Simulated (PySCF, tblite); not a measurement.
Isomers of C8H6F (doublet state), one GFN2-xTB conformer each. Single-point energies are computed at B3LYP/pcH-1 (PySCF, gas phase, no added dispersion term), electronic only. GFN2-xTB treats the open shell by occupation alone, and not every SCF solution was tested for stability.

Question: Rank them by B3LYP/pcH-1 energy, lowest first (kJ/mol).
A. `[F:1][C:2]1=[CH:3][C@@H:4]2[C@@H:5]3[CH:6]=[CH:7][C:8]1[C@H:9]23` (doublet state) with C2–C3–C4–C5 54°, C3–C4–C5–C6 0°, C4–C5–C6–C7 -54°, C6–C7–C8–C9 -17°
B. `[F:1][C:2]1=[CH:3][C@@H:4]2[C:5]3[CH:6]=[CH:7][C@H:8]1[C@H:9]23` (doublet state) with C2–C3–C4–C5 57°, C3–C4–C5–C6 0°, C4–C5–C6–C7 -60°, C6–C7–C8–C9 -19°
C. `[F:1][C:2]1=[CH:3][C@@H:4]2[C@@H:5]3[CH:6]=[C:7][C@H:8]1[C@H:9]23` (doublet state) with C2–C3–C4–C5 58°, C3–C4–C5–C6 0°, C4–C5–C6–C7 -59°, C6–C7–C8–C9 -19°
D. `[F:1][C:2]1=[CH:3][C@@H:4]2[C:5]3[C@H:6]1[CH:7]=[CH:8][C@H:9]23` (doublet state) with C2–C3–C4–C5 5°, C3–C4–C5–C6 -14°, C4–C5–C6–C7 -86°, C5–C6–C7–C8 14°

Answer: A (0.0), D (18.7), B (36.5), C (60.9).

Neighbours under 21 kJ/mol apart (FC1=C[C@@H]2[C@@H]3C=C[C]1[C@H]23 and FC1=C[C@@H]2[C]3[C@H]1C=C[C@@H]32; FC1=C[C@@H]2[C]3[C@H]1C=C[C@@H]32 and FC1=C[C@@H]2[C]3C=C[C@H]1[C@@H]32) can change places with a better method, another conformer or zero-point energy. GFN2-xTB itself gives, in the same order: 0.0, 16.5, 23.4, 49.0. Both levels put the same isomer lowest; measured from each level's own lowest isomer, the values differ by up to 13.1 kJ/mol (FC1=C[C@@H]2[C]3C=C[C@H]1[C@@H]32: 23.4 against 36.5).

What happens when harmonic zero-point energies from GFN2-xTB frequencies are added?

```
                               SMILES  ZPE (kJ/mol)  electronic (kJ/mol)  with ZPE (kJ/mol)
    FC1=C[C@@H]2[C@@H]3C=C[C]1[C@H]23         290.6                  0.0                0.0
    FC1=C[C@@H]2[C]3[C@H]1C=C[C@@H]32         290.7                 18.7               18.7
    FC1=C[C@@H]2[C]3C=C[C@H]1[C@@H]32         290.6                 36.5               36.5
FC1=C[C@@H]2[C@@H]3C=[C][C@H]1[C@H]23         291.7                 60.9               62.0
```

The zero-point energies span 1.1 kJ/mol. The order is unchanged.

As an exercise, what shares would exp(−E/RT) give at 2000 K from these electronic energies alone (no entropy, no degeneracies)?

RT = 16.629 kJ/mol: FC1=C[C@@H]2[C@@H]3C=C[C]1[C@H]23 68.4 %, FC1=C[C@@H]2[C]3[C@H]1C=C[C@@H]32 22.2 %, FC1=C[C@@H]2[C]3C=C[C@H]1[C@@H]32 7.6 %, FC1=C[C@@H]2[C@@H]3C=[C][C@H]1[C@H]23 1.8 %.

Wall-clock times with 15 atoms in the input: PySCF (4 runs), 72 s to 2.9 min each. They ran on one thread of various Arm Neoverse and Intel Xeon processors. The hosts were shared with other jobs, which can slow a run.
